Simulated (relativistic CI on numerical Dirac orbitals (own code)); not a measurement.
Calculated levels, Lr²⁵⁺

Calculated at this level of theory: Dirac-Coulomb-Breit CI, separate exchange-only KLI orbitals for each configuration, QED by a radiative potential, unscaled Slater integrals (own radial code, finite nucleus).

Configurations in the expansion (outside the closed core [Kr] 4d10 4f14): 5s2 5p6 5d10, 5s2 5p6 5d9 5f, 5s2 5p6 5d9 6s, 5s2 5p6 5d9 5g, 5s2 5p5 5d10 5f, 5s2 5p6 5d9 6p, 5s2 5p5 5d10 5g, 5s2 5p6 5d9 6d, 5s 5p6 5d10 5f, 5s2 5p5 5d10 6s, 5s2 5p6 5d9 7s, 5s2 5p6 5d9 6f, 5s 5p6 5d10 5g, 5s2 5p6 5d9 7p, 5s2 5p5 5d10 6p, 5s2 5p6 5d9 7d, 5s2 5p6 5d9 6g, 5p6 5d10 5f2, 5p6 5d9 5f3, 5p6 5d9 5f2 6s, 5p6 5d9 5f2 5g, 5p5 5d10 5f3, 5p6 5d9 5f2 6p, 5p5 5d10 5f2 5g. Double excitations out of closed p, d and f shells are left out; levels of such configurations are missing from the list, as are those of other unlisted configurations, and high levels can miss mixing partners. These lack a partner that the ground configuration has and come out too high: 5s2 5p6 5d9 6d, 5s2 5p5 5d10 6s, 5s2 5p6 5d9 7s, 5s2 5p6 5d9 6f, 5s2 5p6 5d9 7p.

```csv
No.,Configuration,Term,J,E (cm⁻¹),%,Next component (%),Landé g
1,5s2 5p6 5d10,1S,0,0,100,,
2,5s2 5p6 5d9 5f,3P°,0,1252505,100,,
3,5s2 5p6 5d9 5f,3P°,1,1268300,79,21 3D°,1.292
4,5s2 5p6 5d9 5f,3H°,5,1291918,58,39 1H°,1.024
5,5s2 5p6 5d9 5f,3D°,2,1293751,52,30 3P°,1.174
6,5s2 5p6 5d9 6s,3D,3,1303576,100,,1.331
7,5s2 5p6 5d9 5f,3F°,3,1309705,58,24 3D°,1.092
8,5s2 5p6 5d9 6s,1D,2,1313146,55,45 3D,1.072
9,5s2 5p6 5d9 5f,3G°,4,1313799,48,22 1G°,1.029
10,5s2 5p6 5d9 5f,3H°,6,1316918,100,,1.165
11,5s2 5p6 5d9 5f,1D°,2,1324917,52,25 3P°,1.048
12,5s2 5p6 5d9 5f,3F°,4,1344795,64,32 1G°,1.150
13,5s2 5p6 5d9 5f,3G°,5,1355118,80,18 1H°,1.159
14,5s2 5p6 5d9 5f,1F°,3,1362173,43,43 3D°,1.105
15,5s2 5p6 5d9 5f,3D°,1,1389836,76,20 3P°,0.715
16,5s2 5p6 5d9 5f,3H°,4,1454623,79,16 1G°,0.841
17,5s2 5p6 5d9 5f,1D°,2,1464428,47,36 3F°,0.962
18,5s2 5p6 5d9 6s,3D,1,1472456,100,,0.496
19,5s2 5p6 5d9 6s,3D,2,1479377,55,45 1D,1.089
20,5s2 5p6 5d9 5f,3D°,2,1485868,48,28 3P°,1.141
21,5s2 5p6 5d9 5f,3G°,3,1494283,72,18 1F°,0.825
22,5s2 5p6 5d9 5f,1H°,5,1500900,43,41 3H°,1.044
23,5s2 5p6 5d9 5f,1F°,3,1517881,34,33 3D°,1.135
24,5s2 5p6 5d9 5f,3G°,4,1520788,47,31 1G°,1.071
25,5s2 5p6 5d9 6p,3P°,2,1620977,52,32 3D°,1.305
26,5s2 5p6 5d9 6p,3F°,3,1627950,46,33 1F°,1.105
27,5s2 5p6 5d9 5f,1P°,1,1713652,85,5 5s2 5p6 5d9 6p 3D°,0.971
28,5s2 5p6 5d9 6p,3F°,2,1792308,77,17 1D°,0.758
29,5s2 5p6 5d9 6p,3D°,1,1816705,44,27 1P°,0.872
30,5s2 5p6 5d9 6p,3F°,4,1999111,100,,1.248
31,5s2 5p6 5d9 6p,1D°,2,2004852,49,38 3P°,1.200
32,5s2 5p6 5d9 6p,1P°,1,2005461,60,34 3P°,1.142
33,5s2 5p6 5d9 6p,3D°,3,2017436,72,27 1F°,1.238
34,5s2 5p6 5d9 6p,3P°,0,2154518,100,,
35,5s2 5p6 5d9 6p,3D°,1,2172009,46,45 3P°,0.993
36,5s2 5p6 5d9 6p,3F°,3,2173372,53,40 1F°,1.067
37,5s2 5p6 5d9 6p,3D°,2,2183379,54,22 1D°,1.061
38,5s2 5p6 5d9 6d,3S,1,2461761,46,43 3P,1.644
39,5s2 5p6 5d9 6d,3G,4,2479634,52,41 1G,1.042
40,5s2 5p6 5d9 6d,3D,2,2482634,50,31 3P,1.202
41,5s2 5p6 5d9 6d,3F,3,2490947,48,23 3D,1.092
42,5s2 5p6 5d9 5g,3D,1,2513571,51,49 5s2 5p5 5d10 5f 3D,0.499
43,5s2 5p6 5d9 6d,1P,1,2535303,55,21 3S,1.120
44,5s2 5p6 5d9 6d,3G,5,2541630,100,,1.198
45,5s2 5p6 5d9 5g,3D,2,2542880,46,35 5s2 5p5 5d10 5f 3D,1.073
46,5s2 5p6 5d9 6d,3D,3,2552276,59,36 1F,1.187
47,5s2 5p6 5d9 6d,1D,2,2552531,48,42 3P,1.178
48,5s2 5p6 5d9 6d,3F,4,2558330,81,19 1G,1.201
49,5s2 5p6 5d9 5g,3D,3,2579892,33,20 3F,1.197
50,5s2 5p6 5d9 6d,3P,0,2584070,85,15 1S,
51,5s2 5p5 5d10 5f,3G,4,2601773,34,28 5s2 5p6 5d9 5g 3G,1.078
52,5s2 5p6 5d9 5g,1F,3,2605262,25,22 3G,0.934
53,5s2 5p5 5d10 5f,3G,5,2610421,47,44 5s2 5p6 5d9 5g 3G,1.183
54,5s2 5p6 5d9 5g,3I,7,2626647,100,,1.141
55,5s2 5p6 5d9 5g,3I,6,2632573,55,43 1I,1.013
56,5s2 5p6 5d9 5g,3F,4,2639743,32,26 1G,1.105
57,5s2 5p6 5d9 6d,3D,1,2646690,50,40 1P,0.837
58,5s2 5p6 5d9 6d,3G,3,2648089,82,17 1F,0.795
59,5s2 5p5 5d10 6s,3P°,2,2650719,99,1 5s2 5p6 5d9 6p 3P°,1.498
60,5s2 5p6 5d9 5g,1H,5,2655802,44,37 3H,0.977
61,5s2 5p6 5d9 5g,3H,6,2659305,81,15 1I,1.134
62,5s2 5p6 5d9 6d,3F,2,2662551,62,29 1D,0.808
63,5s2 5p5 5d10 6s,1P°,1,2663536,66,34 3P°,1.167
64,5s2 5p6 5d9 5g,3F,2,2671393,54,18 1D,0.802
65,5s2 5p6 5d9 5g,3H,4,2682644,24,23 3G,0.971
66,5s2 5p5 5d10 5f,3G,5,2697935,50,28 5s2 5p6 5d9 5g 3G,1.159
67,5s2 5p5 5d10 5f,3F,3,2698615,25,23 5s2 5p6 5d9 5g 3G,0.953
68,5s2 5p5 5d10 5f,3D,1,2700666,47,46 5s2 5p6 5d9 5g 3D,0.574
69,5s2 5p5 5d10 5f,3F,2,2703157,28,25 5s2 5p6 5d9 5g 3D,0.931
70,5s2 5p6 5d9 6d,3P,1,2705761,49,21 3S,1.316
```

Energies count from the lowest computed level; ° marks odd parity.

The mean weight of the leading LS term, summed over parents, in these 70 levels is 61 %, and that of the leading jj configuration (from the same eigenvectors) 87 %, so jj coupling describes them better and the LS labels are nominal.

At this charge energies of transitions that change n are usually good to better than 1 %, and those within a shell (Δn = 0) to a few per cent.

LS names give the leading component of a level, which can be under half, so a name can repeat, a term be missing and a line seem to break the LS rules.

The calculation behind this took 4.7 s of wall time on one thread of Arm Neoverse V2. The host was shared, so the time is rough.
